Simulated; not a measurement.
CH3AsCuN⁻, that is Cu(AsH3)(CN) with one electron more. The state is a doublet with charge -1. Geometry B3LYP-D4/def2-SVP, that of the neutral singlet.

```csv
atom,x (Å),y (Å),z (Å)
Cu1,0.6845,-0.5894,0.2906
As2,-0.9903,0.8391,-0.4637
H3,-1.9776,0.3727,-1.5113
H4,-0.6194,2.1568,-1.1085
H5,-1.9940,1.3788,0.5319
C6,2.0296,-1.7264,0.9303
N7,2.8671,-2.4316,1.3308
```

At PBE-D4/def2-TZVPD, r2SCAN-D4/def2-TZVPD, PBE0-D4/def2-TZVPD the highest occupied level of the charge -1 doublet lies above zero (up to 1.89 eV). Energy differences put its binding near zero (0.10 eV; vertical, against the charge 0 singlet, at r2SCAN-D4/def2-TZVPD), which leaves it undecided.

Question: Estimate the α-spin orbital energies around the gap (eV) with PBE-D4/def2-TZVPD, r2SCAN-D4/def2-TZVPD, PBE0-D4/def2-TZVPD.

Answer: 
```
orbital  PBE-D4/def2-TZVPD  r2SCAN-D4/def2-TZVPD  PBE0-D4/def2-TZVPD
 HOMO−5              -2.28                 -2.06               -4.09
 HOMO−4              -2.27                 -2.02               -4.09
 HOMO−3              -2.14                 -1.89               -3.86
 HOMO−2              -2.14                 -1.88               -3.85
 HOMO−1              -1.93                 -1.66               -3.30
   HOMO               1.80                  1.89                1.44
   LUMO               1.96                  2.34                2.68
 LUMO+1               1.97                  2.41                2.76
 LUMO+2               3.29                  3.62                3.88
 LUMO+3               3.30                  3.88                4.02
 LUMO+4               3.83                  4.31                4.30
 LUMO+5               3.96                  4.56                4.63
 β HOMO              -1.84                 -1.55               -3.21
 β LUMO               2.11                  2.50                2.85
```

Wall-clock times with 7 atoms in the input: PBE-D4/def2-TZVPD single point, 12 s; PBE0-D4/def2-TZVPD single point, 21 s; r2SCAN-D4/def2-TZVPD single point, 32 s. They ran on 4 threads of Arm Neoverse V2. Launch command: `dft run in.yaml --threads 4 --pin off --events-out ev --progress --plain --max-ram 3916MiB`. Each time covers all that its run computed. The hosts were shared, and the program was a development build.
